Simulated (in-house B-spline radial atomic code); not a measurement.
Successive ionisation energies of seaborgium; each step leads to the configuration of the next row (after the last: [Ne] 3s2 3p6). NIST's values go from ground level to ground level; the uncertainty of those that are theory runs from under 0.1 % in few-electron ions to several per cent in heavy many-electron ones. Computed with a B-spline radial code for spherical atoms: non-relativistic Hartree-Fock, average of the configuration, point nuclei.

This level leaves out relativity, spin-orbit splitting included, which matters for heavy ions.

```tsv
ion	configuration	ionisation energy (eV)	tabulated value (eV)	tabulated kind	computed minus tabulated (eV)	highest orbital	largest mean radius (bohr)
Sg82+	[Ar] 3d6	11521.1	11510	tabulated theory	11	3d	0.14001
Sg83+	[Ar] 3d5	?	?	tabulated theory	?	?	?
Sg84+	[Ar] 3d4	?	?	tabulated theory	?	?	?
Sg85+	[Ar] 3d3	12145.5	12540	tabulated theory	-394	3d	0.1386
Sg86+	[Ar] 3d2	12356.6	12780	tabulated theory	-423	3d	0.13814
Sg87+	[Ar] 3d1	12569.1	12990	tabulated theory	-421	3d	0.13768
```

Task: Fill in the row of Sg83+.

Result: ionisation energy (eV): 11727.8; tabulated value (eV): 11710; computed minus tabulated (eV): 18; highest orbital: 3d; largest mean radius (bohr): 0.13954.

Task: Fill in the row of Sg84+.

Result: ionisation energy (eV): 11935.9; tabulated value (eV): 12320; computed minus tabulated (eV): -384; highest orbital: 3d; largest mean radius (bohr): 0.13907.

Run times: 7 timed runs behind this needed 0.03 to 0.07 s of wall time each (median 0.05 s), on one thread (processor not recorded).
